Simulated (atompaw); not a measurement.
# LDA (PW92) PAW (atompaw) dataset for bromine (Br), scalar-relativistic all-electron reference.

The input file (atompaw 4.2.0.5):

```
Br 35
LDA-PW scalarrelativistic loggrid 1500 logderivrange -3 5 201
4 4 3 0 0 0
4 1 5
0 0 0
c
c
c
v
c
c
v
c
2
1.75 1.25 1.40 1.15
y
-0.55
n
y
-0.1
n
y
0.35
y
2.75
n
custom rrkj gramschmidtortho sinc
3 0 troulliermartins
1.75
1.60
1.75
1.75
1.55
1.75
PWSCFOUT
UPFDX 0.0125d0 UPFXMIN -7.d0 UPFZMESH 35.d0
END
```

Command:

```bash
atompaw < Br.input > Br.log
```

Output (summary file):

```
Completed calculations for Br (AE)

 Exchange-correlation type: LDA, Perdew-Wang correlation

 Radial integration grid is logarithmic
 r0 =   2.4221331E-04 h =   8.4774659E-03   n =      1500 rmax =   8.0000000E+01

 Scalar relativistic calculation

 AEatom converged in  35 iterations
   nz     =  35.00
   delta  =       1.108809354078E-15

 All Electron Orbital energies:
  n  l      occupancy      energy
  1  0      2.0000000E+00 -9.7723249E+02
  2  0      2.0000000E+00 -1.2719245E+02
  3  0      2.0000000E+00 -1.7433391E+01
  4  0      2.0000000E+00 -1.4934967E+00
  2  1      6.0000000E+00 -1.1229483E+02
  3  1      6.0000000E+00 -1.2730476E+01
  4  1      5.0000000E+00 -5.8817178E-01
  3  2      1.0000000E+01 -4.9242663E+00

 Total energy
   Total                    :    -5206.23116931474215

 ---
 Completed calculations for Br (SC)

 Exchange-correlation type: LDA, Perdew-Wang correlation

 Radial integration grid is logarithmic
 r0 =   2.4221331E-04 h =   8.4774659E-03   n =      1500 rmax =   8.0000000E+01

 Scalar relativistic calculation

 SCatom converged in   4 iterations
   nz     =  35.00
   delta  =       3.684453520403E-17

 Valence Electron Orbital energies:
  n  l      occupancy      energy
   4  0      2.0000000E+00 -1.4934967E+00
   4  1      5.0000000E+00 -5.8817178E-01

 Total energy
   Total                    :    -5206.23116930997367
   Valence                  :     -197.52783160675074

 PAW parameters:
       lmax =            2
         rc =    1.7630277069358005
        irc =         1050
   rc_shape =    1.2559327462541674
    rc_vloc =    1.4022887205950398
    rc_core =    1.1538299485541457
   Vloc: Norm-conserving Troullier-Martins with l= 3;e=   0.0000E+00
   Projector type: RRKJ pseudization + Gram-Schmidt ortho.
   Sinc^2 compensation charge shape zeroed at   1.2559E+00

 Number of basis functions     6
 No.   n  nodes  l      Energy         Cp coeff         Occ
  1    4    3    0   -0.1493497E+01  0.1000000E+01  0.2000000E+01
  2  999    4    0   -0.5500000E+00  0.2182234E-02  0.0000000E+00
  3    4    2    1   -0.5881718E+00  0.1000000E+01  0.5000000E+01
  4  999    3    1   -0.1000000E+00  0.6953855E-03  0.0000000E+00
  5  999    1    2    0.3500000E+00  0.1000000E+01  0.0000000E+00
  6  999    2    2    0.2750000E+01 -0.1534375E-01  0.0000000E+00

 Eigenvalues of overlap operator (in the basis of projectors):
    1        1.99056952E-01
    2        2.17962553E-01
    3        3.70088124E+00
    4        4.09543717E+00
    5        6.96438426E+00
    6        2.75313430E+02

 Orbital leakage outside PAW augmentation regions
   orb  is_core?  %out_of_sphere
   1 0    T          -0.00
   2 0    T           0.00
   3 0    T           0.01
   4 0    F          38.53
   2 1    T           0.00
   3 1    T           0.03
   4 1    F          60.39
   3 2    T           0.34

 Summary of PAW energies
   Total valence energy     :   -197.52431403087323
   Smooth energy            :     42.80177449213701
   One center               :   -240.32608852301024
   Smooth kinetic           :     10.09936479635428
   Vloc energy              :     -2.77803509312236
   Smooth exch-corr         :    -15.88652441577693
   One-center xc            :   -161.59864971514119
```

Note: ghost states, extra bound levels that the all-electron valence spectrum of the same l lacks: d at -54.2 eV, s at -27.6 eV. A true bound ghost makes a file unfit for plane-wave use.

The run took about 11 s on one core of a shared server CPU.
